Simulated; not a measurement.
Results of a calculation; reference values are marked as such.
Trend from Tl2+ to U2+: ionisation energy by Delta-SCF between NIST ground configurations, and size. Code: a radial shooting solver on a logarithmic mesh with Libxc functionals. Model: Dirac Kohn-Sham, BLYP, spin-unpolarised, spherical densities, point nucleus; open shells fill j = l - 1/2 first.

species       configuration  configuration of the ion  IE (eV)  NIST (eV)       kind  outermost  <r> outermost (bohr)  r at 0.001 e/bohr^3 (bohr)
Tl2+     [Xe] 4f14 5d10 6s1            [Xe] 4f14 5d10   30.268     29.852       exp.      6s1/2                  2.28                        3.62
Pb2+                   [Hg]        [Xe] 4f14 5d10 6s1   32.459     31.937       exp.      6s1/2                  2.18                        3.70
Bi2+               [Hg] 6p1                      [Hg]   25.412     25.571       exp.      6p1/2                  2.45                        3.86
Po2+               [Hg] 6p2                  [Hg] 6p1   27.553         27  semi-emp.      6p1/2                  2.33                        3.92
At2+               [Hg] 6p3                  [Hg] 6p2   26.011      26.58  semi-emp.      6p3/2                  2.46                        3.99
Rn2+               [Hg] 6p4                  [Hg] 6p3   27.993         29  semi-emp.      6p3/2                  2.34                        4.00
Fr2+               [Hg] 6p5                  [Hg] 6p4   29.953         34  semi-emp.      6p3/2                  2.23                        3.98
Ra2+                   [Rn]                  [Hg] 6p5   31.898         31     theory      6p3/2                  2.14                        3.95
Ac2+               [Rn] 7s1                      [Rn]   17.605      17.44  semi-emp.      7s1/2                  3.71                        4.54
Th2+           [Rn] 5f1 6d1                  [Rn] 5f1   17.793      18.32  semi-emp.      6d3/2                  2.85                        4.15
Pa2+           [Rn] 5f2 6d1                  [Rn] 5f2   18.157       18.6  semi-emp.      6d3/2                  2.78                        4.11
U2+                [Rn] 5f4                  [Rn] 5f3   19.294       19.8       exp.      6p3/2                  1.92                        3.88

Reference values: NIST Atomic Spectra Database (exp. = measured, semi-emp. = semi-empirical, theory = theoretical value adopted there). Spin polarisation and multiplet splitting are left out, so open shells lie too high by an amount that depends on their filling.

Beside tabulated values, note that spin-unpolarised runs miss the spin-polarisation part of the exchange energy of open shells.

Timing: 24 timed runs behind this took 0.23 to 0.3 s of wall time each (median 0.25 s), on one thread (processor not recorded).
